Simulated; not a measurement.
Neutral platinum, 78 electrons, occupied as [Xe] 4f14 5d9 6s1.

All-electron calculation, scalar-relativistic Kohn-Sham, SCAN, spin-polarised, spherical densities, finite nucleus; open shells are filled with parallel spins first (spin-orbit coupling, left out, can overturn this in heavy ions); meta-GGA in the generalised Kohn-Sham scheme; Fermi nuclear charge, rms radius 5.427 fm. Program: a radial shooting solver on a logarithmic mesh with Libxc functionals.

Energy parts (eV):
part                       energy
total                  -501029.11
kinetic                 558541.19
electron-nucleus      -1244844.90
Hartree                 194951.11
exchange-correlation     -9676.50

Orbitals (lengths in bohr, moments of r in powers of bohr; r(max) is where P^2 peaks; r(90%) holds 90 % of the orbital's charge):
orbital  occ.  eigenvalue (eV)      <r^2>   r(max)  r(90%)       <r^4>
1s up       1        -78493.79  0.0004063  0.01062  0.0313   4.524e-07
1s down     1        -78493.76  0.0004063  0.01062  0.0313   4.524e-07
2s up       1        -13817.61   0.006198  0.06117   0.112  0.00006655
2s down     1        -13817.55   0.006198  0.06117   0.112  0.00006655
2p up       3        -11973.08   0.005201  0.05059   0.106  0.00005369
2p down     3        -11973.03   0.005201  0.05059   0.106  0.00005369
3s up       1        -3258.167    0.03996   0.1724   0.274    0.002408
3s down     1        -3258.143    0.03996   0.1724   0.274    0.002407
3p up       3        -2717.830    0.04102   0.1715   0.281    0.002640
3p down     3        -2717.799    0.04102   0.1715   0.281    0.002640
3d up       5        -2130.320    0.03406   0.1400   0.264    0.002039
3d down     5        -2130.268    0.03406   0.1400   0.264    0.002039
4s up       1        -706.2820     0.1942   0.3900   0.594     0.05444
4s down     1        -706.1979     0.1942   0.3900   0.594     0.05444
4p up       3        -528.2703     0.2215   0.4099   0.640     0.07269
4p down     3        -528.1941     0.2215   0.4099   0.640     0.07267
4d up       5        -311.1790     0.2533   0.4182   0.699      0.1022
4d down     5        -311.0839     0.2533   0.4182   0.699      0.1021
4f up       7         -70.9885     0.3251   0.3856   0.833      0.2230
4f down     7         -70.8407     0.3243   0.3855   0.832      0.2214
5s up       1        -103.9488      1.022   0.8677    1.37       1.524
5s down     1        -103.4561      1.021   0.8670    1.36       1.522
5p up       3         -57.5915      1.382   0.9799    1.61       2.929
5p down     3         -56.9998      1.380   0.9791    1.61       2.914
5d up       5          -6.6542      3.541    1.255    2.73       26.62
5d down     4          -5.7168      3.437    1.249    2.68       25.30
6s up       1          -6.5172      9.425    2.382    4.28       144.5

The highest occupied level is 5d down at -5.717 eV. The density falls to 0.001 e/bohr^3 at r = 4.33 bohr. The electron density at the nucleus is 2.116e+06 e/bohr^3 (large components only).

Empty levels of this run are not shown, since the potential may be unsettled where no density lies.

Time and hardware: the calculation behind this took 0.23 s of wall time on one thread (processor not recorded).
